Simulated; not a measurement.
Results of a calculation; reference values are marked as such.
Ac86+, configuration [He] 2s1 (the NIST ground configuration). Code: a radial shooting solver on a logarithmic mesh with Libxc functionals. Model: Dirac Kohn-Sham, exchange-only PBE, spin-unpolarised, spherical densities, finite nucleus; Fermi nuclear charge, rms radius 5.6697 fm.

Normalised radial functions P(r) = r R(r) (large component), r in bohr:

| r | 1s1/2 | 2s1/2 |
|---|---|---|
| 0.0005648 | 1.7625 | 0.7405 |
| 0.0006788 | 2.0097 | 0.8427 |
| 0.0008225 | 2.2988 | 0.9615 |
| 0.0009887 | 2.6076 | 1.0873 |
| 0.001188 | 2.9486 | 1.2247 |
| 0.001429 | 3.3219 | 1.3731 |
| 0.001731 | 3.7441 | 1.5376 |
| 0.002081 | 4.1764 | 1.7017 |
| 0.002501 | 4.6293 | 1.8671 |
| 0.003006 | 5.0926 | 2.0268 |
| 0.003642 | 5.5712 | 2.1767 |
| 0.004378 | 6.0046 | 2.2904 |
| 0.005263 | 6.3869 | 2.3571 |
| 0.006377 | 6.6977 | 2.3533 |
| 0.007665 | 6.8742 | 2.2532 |
| 0.009213 | 6.8951 | 2.0314 |
| 0.01107 | 6.7276 | 1.6616 |
| 0.01342 | 6.3286 | 1.0967 |
| 0.01613 | 5.7291 | 0.3779 |
| 0.01939 | 4.9420 | -0.4968 |
| 0.0233 | 4.0228 | -1.4770 |
| 0.02824 | 3.0124 | -2.5159 |
| 0.03394 | 2.0950 | -3.3977 |
| 0.0408 | 1.3164 | -4.0234 |
| 0.04904 | 0.7323 | -4.2673 |
| 0.05942 | 0.3395 | -4.0473 |
| 0.07142 | 0.1356 | -3.4244 |
| 0.08585 | 0.0438 | -2.5512 |
| 0.104 | 0.0102 | -1.6051 |
| 0.125 | 0.0018 | -0.8637 |
| 0.1503 | 0.0002 | -0.3791 |
| 0.1807 | 0.0000 | -0.1306 |

1s1/2: eigenvalue -119191 eV, 0 radial nodes, <r> = 0.0143 bohr, 90 % of the charge inside 0.0263 bohr. 2s1/2: eigenvalue -30165 eV, 1 radial node at r = 0.0175 bohr, <r> = 0.0570 bohr, 90 % of the charge inside 0.0897 bohr.

The run behind this took 0.01 s on one thread (processor not recorded).
